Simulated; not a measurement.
Which method gave which barrier?

Saddle point of CH3BBrF, singlet (CH₃BBrF ([CH3][B]([F])[Br]) → CH₂BF ([CH2][B][F]) + HBr; bonds formed: Br2–H4; bonds broken: B1–Br2, C3–H4), PBE0-D4/def2-TZVP structure:

```csv
atom,x (Å),y (Å),z (Å)
B1,-0.5658,0.6030,0.1270
Br2,1.7970,1.0564,-1.0213
C3,-0.4600,-0.7976,0.1566
H4,1.1398,0.0734,-0.0224
F5,-0.8858,1.7961,0.4641
H6,-0.0444,-1.3910,-0.6452
H7,-0.9810,-1.3403,0.9412
```

Basis: def2-TZVPP, with def2-QZVPP for the basis limit; cores frozen in the correlated methods. Filled d shells of the heavier atoms are correlated. The def2 sets are not built for correlating such inner shells, so the correlated values are less sure here. B3LYP uses VWN-RPA correlation. Extrapolation: Hartree–Fock as exp(−7.88 √X), correlation as X^−2.97. Four methods, as single points on the PBE0-D4 structures, gave these electronic barriers from the start structure: 3.134, 3.304, 3.512, 3.922 eV.

Question: The methods were, in alphabetical order, B3LYP-D4, CCSD(T), HF, PBE-D4. Which gave which? (Judge from chemistry; the calculation decides.)

Answer: By the calculation: PBE-D4 3.134; B3LYP-D4 3.304; CCSD(T) 3.512; HF 3.922 eV. For comparison, CCSD(T) at an estimated basis limit (MP2 extrapolated from triple and quadruple zeta, plus CCSD(T) − MP2 in triple zeta) gives 3.489 eV.

No T1 diagnostic of these runs exceeds 0.012.

Labels in which every atom is bracketed show which atoms are joined, not bond orders.

For scale, one of the runs: CCSD(T)/def2-TZVPP, 183 basis functions, launched by `dft run in.yaml --threads 4 --pin off --events-out ev --progress --plain --max-ram 9574MiB`. Time: 69 s of wall clock on 4 CPU threads of an Intel Xeon; the host was shared. Peak host memory: 2 GiB.
